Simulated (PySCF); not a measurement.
Spin–orbit doublets of 2p levels

Compound: C3H6CuNS2 (singlet state).
Structure used (PBE0-D3(BJ)/def2-SVP), in Å, numbered top down from 1:
```xyz
13
C3H6CuNS2 angstrom
Cu    -0.8204    0.0313   -1.0723
S     -0.7146    0.0206    1.1156
C      0.4250    1.3681    1.5145
C      0.3039   -1.4201    1.5141
H      1.3589    1.2801    0.9437
H      0.6300    1.3625    2.5943
H     -0.0814    2.3046    1.2470
H      1.2408   -1.4155    0.9416
H      0.5105   -1.4307    2.5936
H     -0.2833   -2.3091    1.2489
N     -0.8639    0.0431   -2.8810
C     -0.8483    0.0512   -4.0680
S     -0.8265    0.0618   -5.6696
```

Computed with delta-SCF UKS SCAN, pcX-2 on the ionised atom (unc-x2c-TZVPall on a metal), pcseg-1 elsewhere, spin-free X2C (PySCF). These are vertical core ionisation energies against the vacuum level, from separate self-consistent calculations with and without the core hole. The 2p values add to the ΔSCF energy of one spin-free hole a correction within the shell (spin–orbit coupling, ligand field). The splitting includes the ligand field, and 2p3/2 is the mean of two sublevels.

**Question.** Give the 2p3/2 and 2p1/2 binding energies and the splitting.

**Answer.** 
```csv
atom,environment,2p3/2 (eV),2p1/2 (eV),splitting (eV),mean of the shell (eV)
Cu1,copper bonded to N and S,938.44,959.09,20.65,945.32
```

**Question.** And the 1s levels of the other atoms?

**Answer.** C12 (carbon bonded to N and S) 291.23 eV; C3/C4 (carbon bonded to S and 3 H) 292.23 eV; N11 (nitrogen bonded to C and Cu) 403.36 eV; S13 (sulfur bonded to C) 2475.31 eV; S2 (sulfur bonded to 2 C and Cu) 2478.99 eV.

Atoms equivalent by their bonding share one computed value, that of the first of them. Not every level is listed. The unrestricted hole states depart most from a pure doublet (⟨S²⟩ = 0.75; over 0.85 named) for C 1s of C3/C4 (0.90), which makes this value less certain. Satellites of the metal's 2p lines aren't described. Geometry: PBE0-D3(BJ)/def2-SVP; no solvent, vibrations or thermal averaging. Metal 2p energies of this one-determinant scheme are less reliable than its 1s energies.

The PySCF run behind this (13 atoms in its input) took 3.1 min (wall time) on one thread of AMD EPYC, with a peak memory of 0.85 GiB. The host was shared with other jobs.
